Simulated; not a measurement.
`C#C[SiH2][GaH2]` + `OCC(F)(F)F` → `FC(F)(F)C[O][GaH2]` + `C#C[SiH3]` at 400 K and 1 bar (cleavage of the Ga–Si bond).

Isolated molecules relaxed with PBE0-D4/def2-TZVP; ΔE leaves out vibrations. CCSD(T)/CBS is the MP2 limit (def2-TZVPP, def2-QZVPP) plus CCSD(T) − MP2 in def2-TZVPP, frozen cores. For Ga outer-core shells are correlated without core-valence functions, which leaves a few kJ/mol of doubt a bond. Scalar relativity is left out up to krypton. Each species was taken in one conformer, which may not be the lowest.

| species | CCSD(T)/CBS energy (Eh) | H − E (kJ/mol) | S (J/(mol·K)) |
| --- | --- | --- | --- |
| `C#C[SiH2][GaH2]` | -2292.05082 | 162.5 | 394.2 |
| `OCC(F)(F)F` | -452.45922 | 180.2 | 349.6 |
| `FC(F)(F)C[O][GaH2]` | -2377.01253 | 198.1 | 423.6 |
| `C#C[SiH3]` | -367.52081 | 136.8 | 291.4 |

H − E and S are ideal-gas, rigid-rotor, harmonic terms from PBE0-D4/def2-TZVP, for one conformer and one mirror image of each species. 1 Eh = 2625.50 kJ/mol, R = 8.31446 J/(mol·K).

By hand: ΔE, ΔH, ΔS and ΔG.

ΔE = (-2377.01253) + (-367.52081) − (-2292.05082) − (-452.45922) = -0.02330 Eh = -61.2 kJ/mol. Δ(H − E) = 198.1 + 136.8 − 162.5 − 180.2 = -7.8, so ΔH = -69.0 kJ/mol. ΔS = 423.6 + 291.4 − 394.2 − 349.6 = -28.8 J/(mol·K). ΔG = -69.0 − 400 × (-28.8)/1000 = -57.5 kJ/mol.

By hand: the equilibrium constant, and the temperature at which ΔG would vanish if ΔH and ΔS stayed fixed.

log₁₀ K = −ΔG/(RT ln 10) = 7.5. ΔG = 0 at ΔH/ΔS = 2396 K.

ΔH outweighs TΔS. A doubt of 5 kJ/mol in ΔE shifts log₁₀ K by 0.7 here. Other conformers and mirror images would add mixing entropy, several J/(mol·K) or more a flexible species. Modes under 60 cm⁻¹, often nearly free rotors, make the harmonic entropy too high. These are equilibria of isolated gas molecules and say nothing of rates. Largest T1 diagnostic: 0.014 (customary marks: 0.02 for closed shells, 0.045 for open ones).

Wall times of runs on species here (7 to 11 atoms): PBE0-D4/def2-TZVPP single point (4 runs), 0.8 to 5.5 s each; MP2/def2-QZVPP single point (4 runs), 4.9 to 36 s each; PBE0-D4/def2-TZVP relaxation (4 runs), 4.9 s to 2 min each; PBE0-D4/def2-TZVP vibrational analysis (4 runs), 29 s to 4.6 min each. They ran on 2 to 4 threads of various AMD EPYC and Arm Neoverse processors (where recorded). Some hosts were shared, and the program was a development build.
